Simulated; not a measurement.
Numerical settings for the seaborgium ion Sg+, [Rn] 5f14 6d3 7s2. All-electron calculation, Dirac Kohn-Sham, LDA (Slater exchange, Perdew-Wang correlation), spin-unpolarised, spherical densities, point nucleus; open shells are shared between the two j in proportion to 2j + 1. Program: a radial shooting solver on a logarithmic mesh with Libxc functionals. The defaults (mesh step 0.008 in ln r, mesh end at 40 bohr or more with all orbitals vanishing there, Anderson mixing 0.5 over 9 steps, residual threshold near 1e-9 with the energy settled to 1e-9 hartree or 1e-11 of itself, here a cap of 100 iterations) give E = -40808.032 hartree and 6d5/2 at -11.475 eV in 15 iterations. Times are rough (one thread of a shared host). Changes against that run (0 stands for a change within the tolerance of the run):

| setting | iterations | converged | E (mhartree) | e(6d5/2) (meV) | CPU (s) |
|---|---|---|---|---|---|
| mesh step in ln r 0.005 | 15 | yes | 0 | 0 | 0.31 |
| mesh step in ln r 0.08 | 2 | no | diverged | - | 0.04 |
| mesh step in ln r 0.2 | 4 | no | diverged | - | 0.01 |
| mesh end (bohr) 5 | 14 | yes | +90.7 | +1.65e+03 | 0.17 |
| mesh end (bohr) 8 | 15 | yes | +0.653 | +32.3 | 0.19 |
| residual threshold 1e-05 | 11 | yes | 0 | -0.419 | 0.16 |
| residual threshold 1e-13 | 23 | yes | 0 | 0 | 0.24 |
| mixing 2.5 | 16 | yes | 0 | 0 | 0.22 |
| linear mixing, mixing 0.2 | 89 | yes | 0 | 0 | 0.81 |
| linear mixing, mixing 0.5 | 30 | yes | 0 | 0 | 0.31 |
| mixing history 20 | 19 | yes | 0 | 0 | 0.23 |
| iteration cap 2 | 2 | no | +4.46e+03 | -1.11e+04 | 0.05 |

Settings that end as converged yet miss the energy by more than 1 mhartree: mesh end (bohr) 5 (+0.0907 hartree). A mesh that ends early acts as a hard wall.

Hardware used for the timed runs behind this: one thread of Intel Xeon 6975P-C. The machines were shared with other jobs.
